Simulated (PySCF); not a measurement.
Simulated absorption spectrum

Al(SbMe3)F3, C3H9AlF3Sb.
Bonds: Al1–Sb2, Al1–F15, Al1–F16, Al1–F17, Sb2–C3, Sb2–C4, Sb2–C5. Hydrogens: H6, H7, H8 on C3; H9, H10, H11 on C4; H12, H13, H14 on C5.

Computed with TDDFT B3LYP/def2-SVPD, vertical, gas phase, core orbitals frozen in the response, def2 core potentials past Kr in PySCF 2.14.0, density-fitted response routines. Geometry: PBE0-D3(BJ)/def2-SVP; no solvent, vibrations or thermal averaging. Spin–orbit coupling is left out.

Computed states:

```json
{"state": "S1", "E (eV)": "6.57", "f": "0.085"}
{"state": "S2", "E (eV)": "6.58", "f": "0.084"}
{"state": "S3", "E (eV)": "6.93", "f": "0.0017"}
{"state": "S4", "E (eV)": "7.25", "f": "0.323"}
{"state": "S5", "E (eV)": "7.53", "f": "0.0001"}
{"state": "S6", "E (eV)": "7.82", "f": "0.097"}
{"state": "S7", "E (eV)": "7.83", "f": "0.109"}
{"state": "S8", "E (eV)": "7.97", "f": "0.166"}
{"state": "S9", "E (eV)": "8.12", "f": "0.045"}
{"state": "S10", "E (eV)": "8.13", "f": "0.034"}
{"state": "S11", "E (eV)": "8.17", "f": "0.042"}
{"state": "S12", "E (eV)": "8.50", "f": "0.035"}
{"state": "S13", "E (eV)": "8.50", "f": "0.038"}
{"state": "S14", "E (eV)": "8.57", "f": "0.0037"}
{"state": "S15", "E (eV)": "8.58", "f": "0.0042"}
```

Broadening: Gaussians 0.3 eV wide at half height, area fixed by f = 4.319×10⁻⁹ ∫ε dν̃. The width is an assumption, not a result. The curve ends short of the highest state used, and states not computed would add to its high-energy end.

(1) What does the envelope look like, and where are its maxima?

(2) Coming from long wavelengths, where does ε first pass 100 L mol⁻¹ cm⁻¹?

(3) On this curve, what absorbance would a 10⁻⁴ mol/L sample give at 193 nm over a 1 cm path?

Results:

(1) 
```json
{"E (eV)": "6.12", "ε (L mol⁻¹ cm⁻¹)": "26"}
{"E (eV)": "6.15", "ε (L mol⁻¹ cm⁻¹)": "58"}
{"E (eV)": "6.19", "ε (L mol⁻¹ cm⁻¹)": "157"}
{"E (eV)": "6.22", "ε (L mol⁻¹ cm⁻¹)": "310"}
{"E (eV)": "6.26", "ε (L mol⁻¹ cm⁻¹)": "709"}
{"E (eV)": "6.29", "ε (L mol⁻¹ cm⁻¹)": "1234"}
{"E (eV)": "6.32", "ε (L mol⁻¹ cm⁻¹)": "2032"}
{"E (eV)": "6.36", "ε (L mol⁻¹ cm⁻¹)": "3627"}
{"E (eV)": "6.39", "ε (L mol⁻¹ cm⁻¹)": "5251"}
{"E (eV)": "6.42", "ε (L mol⁻¹ cm⁻¹)": "7191"}
{"E (eV)": "6.46", "ε (L mol⁻¹ cm⁻¹)": "10034"}
{"E (eV)": "6.49", "ε (L mol⁻¹ cm⁻¹)": "12077"}
{"E (eV)": "6.53", "ε (L mol⁻¹ cm⁻¹)": "14186"}
{"E (eV)": "6.56", "ε (L mol⁻¹ cm⁻¹)": "15004"}
{"E (eV)": "6.59", "ε (L mol⁻¹ cm⁻¹)": "15017"}
{"E (eV)": "6.63", "ε (L mol⁻¹ cm⁻¹)": "13795"}
{"E (eV)": "6.66", "ε (L mol⁻¹ cm⁻¹)": "12139"}
{"E (eV)": "6.70", "ε (L mol⁻¹ cm⁻¹)": "9403"}
{"E (eV)": "6.73", "ε (L mol⁻¹ cm⁻¹)": "7293"}
{"E (eV)": "6.76", "ε (L mol⁻¹ cm⁻¹)": "5377"}
{"E (eV)": "6.80", "ε (L mol⁻¹ cm⁻¹)": "3355"}
{"E (eV)": "6.83", "ε (L mol⁻¹ cm⁻¹)": "2312"}
{"E (eV)": "6.86", "ε (L mol⁻¹ cm⁻¹)": "1684"}
{"E (eV)": "6.90", "ε (L mol⁻¹ cm⁻¹)": "1483"}
{"E (eV)": "6.93", "ε (L mol⁻¹ cm⁻¹)": "1836"}
{"E (eV)": "6.97", "ε (L mol⁻¹ cm⁻¹)": "3099"}
{"E (eV)": "7.00", "ε (L mol⁻¹ cm⁻¹)": "4762"}
{"E (eV)": "7.03", "ε (L mol⁻¹ cm⁻¹)": "7129"}
{"E (eV)": "7.07", "ε (L mol⁻¹ cm⁻¹)": "11393"}
{"E (eV)": "7.10", "ε (L mol⁻¹ cm⁻¹)": "15255"}
{"E (eV)": "7.13", "ε (L mol⁻¹ cm⁻¹)": "19359"}
{"E (eV)": "7.17", "ε (L mol⁻¹ cm⁻¹)": "24433"}
{"E (eV)": "7.20", "ε (L mol⁻¹ cm⁻¹)": "27285"}
{"E (eV)": "7.24", "ε (L mol⁻¹ cm⁻¹)": "29009"}
{"E (eV)": "7.27", "ε (L mol⁻¹ cm⁻¹)": "28476"}
{"E (eV)": "7.30", "ε (L mol⁻¹ cm⁻¹)": "26447"}
{"E (eV)": "7.34", "ε (L mol⁻¹ cm⁻¹)": "21994"}
{"E (eV)": "7.37", "ε (L mol⁻¹ cm⁻¹)": "17969"}
{"E (eV)": "7.41", "ε (L mol⁻¹ cm⁻¹)": "12642"}
{"E (eV)": "7.44", "ε (L mol⁻¹ cm⁻¹)": "9194"}
{"E (eV)": "7.47", "ε (L mol⁻¹ cm⁻¹)": "6493"}
{"E (eV)": "7.51", "ε (L mol⁻¹ cm⁻¹)": "4232"}
{"E (eV)": "7.54", "ε (L mol⁻¹ cm⁻¹)": "3557"}
{"E (eV)": "7.57", "ε (L mol⁻¹ cm⁻¹)": "3730"}
{"E (eV)": "7.61", "ε (L mol⁻¹ cm⁻¹)": "5221"}
{"E (eV)": "7.64", "ε (L mol⁻¹ cm⁻¹)": "7231"}
{"E (eV)": "7.68", "ε (L mol⁻¹ cm⁻¹)": "10951"}
{"E (eV)": "7.71", "ε (L mol⁻¹ cm⁻¹)": "14327"}
{"E (eV)": "7.74", "ε (L mol⁻¹ cm⁻¹)": "17956"}
{"E (eV)": "7.78", "ε (L mol⁻¹ cm⁻¹)": "22693"}
{"E (eV)": "7.81", "ε (L mol⁻¹ cm⁻¹)": "25788"}
{"E (eV)": "7.84", "ε (L mol⁻¹ cm⁻¹)": "28214"}
{"E (eV)": "7.88", "ε (L mol⁻¹ cm⁻¹)": "30158"}
{"E (eV)": "7.91", "ε (L mol⁻¹ cm⁻¹)": "30603"}
{"E (eV)": "7.95", "ε (L mol⁻¹ cm⁻¹)": "29987"}
{"E (eV)": "7.98", "ε (L mol⁻¹ cm⁻¹)": "28800"}
```

Maxima: 189 nm (6.58 eV), ε about 15000, made up of S1 (50%) and S2 (50%); 171 nm (7.25 eV), ε about 29000, made up of S4 (100%); 157 nm (7.91 eV), ε about 31000, made up of S6 (22%), S7 (26%) and S8 (44%) (ε in L mol⁻¹ cm⁻¹; maxima over ε = 5, shares over 10%).

(2) At about 201 nm (6.17 eV), 0.40 eV below S1.

(3) 193 nm is 6.424 eV, where ε is about 7500 L mol⁻¹ cm⁻¹, so A = ε c l ≈ 0.75 (Beer–Lambert, with the gas-phase spectrum and the assumed width).

Cost: the TDDFT B3LYP/def2-SVPD run behind this (17 atoms in its input) took 2 min on one thread of Arm Neoverse V2, with a peak memory of 1.2 GiB. The host was shared with other jobs.
